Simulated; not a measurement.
Pa78+, 13 electrons, occupied as [Ne] 3s2 3p1 (the NIST ground configuration).

Calculated with a radial shooting solver on a logarithmic mesh with Libxc functionals: scalar-relativistic Kohn-Sham, SCAN, spin-polarised, spherical densities, finite nucleus; open shells are filled with parallel spins first (spin-orbit coupling, left out, can overturn this in heavy ions); meta-GGA in the generalised Kohn-Sham scheme; Fermi nuclear charge, rms radius 5.6995 fm.

Energy parts (eV):
| part | energy |
|---|---|
| total | -514205.66 |
| kinetic | 632333.06 |
| electron-nucleus | -1177421.25 |
| Hartree | 36271.14 |
| exchange-correlation | -5388.62 |

Orbitals (lengths in bohr, moments of r in powers of bohr; <r^-3> diverges for s and p1/2; r(90%) holds 90 % of the orbital's charge):
orbital  occ.  eigenvalue (eV)  <1/r>  r(90%)      <r^2>  <r^-3>
1s up       1        -120566.2  120.3  0.0256  0.0002698       -
1s down     1        -120559.8  120.3  0.0256  0.0002697       -
2s up       1        -28275.50  28.71  0.0897   0.003941       -
2s down     1        -28270.97  28.70  0.0897   0.003940       -
2p up       3        -24814.04  24.11  0.0869   0.003471   46650
2p down     3        -24807.26  24.11  0.0869   0.003470   46640
3s up       1        -11490.71  11.43   0.204    0.02233       -
3s down     1        -11463.00  11.43   0.204    0.02235       -
3p up       1        -10485.23  10.14   0.208    0.02285   13550

The highest occupied level is 3p up at -10485.2 eV. The electron density at the nucleus is 6.286e+06 e/bohr^3 (large components only). The spin density at the nucleus is -0.8 e/bohr^3 (1s -157.4, 2s 89.8, 3s 66.7). For comparison, the ionisation energy in NIST's Atomic Spectra Database is 11290 eV (theoretical). In exact Kohn-Sham theory the highest level is minus the ionisation energy, but local and semilocal functionals leave it too shallow, through self-interaction and a potential that decays too fast; potentials with the right tail come closer. Summed over all electrons, <r^2> = 0.09678 bohr^2, which gives a Langevin (diamagnetic) susceptibility term of -0.0767 x 10^-6 cm^3/mol. The density falls to 0.001 e/bohr^3 at r = 0.43 bohr. Spin moment in Bohr magnetons: 1.

Empty levels of this run are not shown, since the potential may be unsettled where no density lies.

The run behind this took 0.12 s of wall time on one thread (processor not recorded).
